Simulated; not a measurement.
Reactions of `C=C[SiH](O)Cl`.

Isolated molecules relaxed with PBE0-D4/def2-TZVP; ΔE leaves out vibrations. CCSD(T)/CBS adds triple-zeta CCSD(T) − MP2 to the extrapolated MP2 energy (def2 sets, frozen cores). This one scheme is used for every species. Elements past krypton have def2 core potentials. For Ge, W outer-core shells are correlated without core-valence functions, which leaves a few kJ/mol of doubt a bond. Scalar relativity is left out up to krypton. One conformer a species, not always the lowest.

**Question.** Order these by ΔE at CCSD(T)/CBS, lowest first. (Best estimate.)
A. `C=C[SiH](O)Cl` + `O[SiH2]OCF` → `C=C[SiH](O)O[SiH2]O` + `FCCl`
B. `C=C[SiH](O)Cl` + `C[N]=[W]([F])([Cl])([Cl])[Cl]` → `C=C[SiH](Cl)Cl` + `C[N]=[W]([OH])([F])([Cl])[Cl]`
C. `C=C[SiH](O)Cl` + `C#CCCC` → `C=C[SiH](C)O` + `C#CCCCl`
D. `C=C[SiH](O)Cl` + `[OH][GeH3]` → `O[SiH](Cl)[O][GeH3]` + ethylene
E. `C=C[SiH](O)Cl` + `O[SiH](Cl)CCl` → `O[Si@H](Cl)C[Si@H](O)Cl` + `C=CCl`
F. `C=C[SiH](O)Cl` + `C[O][GeH3]` → `C=C[Si](O)(Cl)OC` + GeH₄
G. `C=C[SiH](O)Cl` + `C[SiH](O)O[SiH](O)O` → `O[SiH](O)O[SiH](O)Cl` + `C=C[SiH](C)O`

**Answer.** D (-30.9 kcal/mol), F (-24.3 kcal/mol), E (-8.5 kcal/mol), A (-4.3 kcal/mol), G (+1.8 kcal/mol), B (+11.2 kcal/mol), C (+30.7 kcal/mol).

Largest T1 diagnostic: 0.019, for `C[N]=[W]([OH])([F])([Cl])[Cl]`.

Wall times of runs on species here: PBE0-D4/def2-TZVP vibrational analysis (12 runs), 9.5 s to 5.1 min each. They ran on 2 to 4 threads of various AMD EPYC, Arm Neoverse and Intel Xeon processors (where recorded), plus one NVIDIA H100 GPU for 2 of the runs. Some shared hosts and GPUs; development build.
